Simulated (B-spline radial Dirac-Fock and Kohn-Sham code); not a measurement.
Electron momentum distribution of Rf²⁺: Compton profiles

System: Rf²⁺ in the configuration [Rn] 5f14 7s2 (predicted ground configuration).

Calculated with a radial atomic solver, using the impulse approximation on Dirac-Fock orbitals of the configuration average with a finite nucleus. pz is in atomic units of momentum; subshell profiles are per electron, for a selection of subshells; open shells are spread over both j values by their weights.

```tsv
pz	J total	J 3p3/2	J 5s1/2	J 5d5/2	J 7s1/2
0	11.43	0.0325	0.183	0.116	1.17
0.1	11.29	0.0325	0.183	0.116	1.10
0.2	10.89	0.0325	0.182	0.116	0.915
0.3	10.37	0.0325	0.180	0.116	0.678
0.4	9.836	0.0325	0.178	0.116	0.449
0.5	9.376	0.0325	0.175	0.116	0.272
0.6	9.014	0.0325	0.171	0.116	0.159
0.8	8.494	0.0325	0.162	0.116	0.0768
1	8.048	0.0325	0.151	0.116	0.0708
1.2	7.579	0.0325	0.139	0.115	0.0650
1.4	7.113	0.0325	0.126	0.115	0.0491
1.6	6.693	0.0325	0.113	0.114	0.0317
1.8	6.336	0.0325	0.0996	0.112	0.0185
2	6.036	0.0325	0.0868	0.109	0.0107
2.5	5.414	0.0324	0.0592	0.0995	0.00528
3	4.821	0.0323	0.0397	0.0850	0.00509
4	3.644	0.0321	0.0229	0.0512	0.00273
5	2.752	0.0316	0.0212	0.0247	0.000925
7	1.880	0.0295	0.0158	0.00633	0.000578
10	1.260	0.0240	0.00404	0.00508	0.000171
15	0.6558	0.0123	0.00258	0.00121	7.34e-05
20	0.3805	0.00469	0.000850	0.000434	2.65e-05
30	0.1574	0.00146	0.000276	0.000306	7.31e-06
40	0.07779	0.00135	0.000160	0.000109	4.35e-06
60	0.02627	0.000550	1.58e-05	1.07e-05	< 1e-6
100	0.006679	5.44e-05	7.58e-06	< 1e-6	< 1e-6
```

J(0) = 11.43. The 7s1/2 subshell gives the largest part, 20 %.

Mean momentum ⟨p⟩ by subshell (a.u.): 1s1/2 145, 2s1/2 51.2, 2p1/2 65.6, 2p3/2 47.8, 3s1/2 24.6, 3p1/2 29.2, 3p3/2 23.9, 3d3/2 28.7, 3d5/2 27.3, 4s1/2 13.2, 4p1/2 14.9, 4p3/2 12.8, 4d3/2 14.5, 4d5/2 13.9, 4f5/2 15.5, 4f7/2 15.2, 5s1/2 6.94, 5p1/2 7.51, 5p3/2 6.46, 5d3/2 6.70, 5d5/2 6.41, 5f5/2 5.61, 5f7/2 5.45, 6s1/2 2.99, 6p1/2 3.05, 6p3/2 2.41, 7s1/2 0.973.
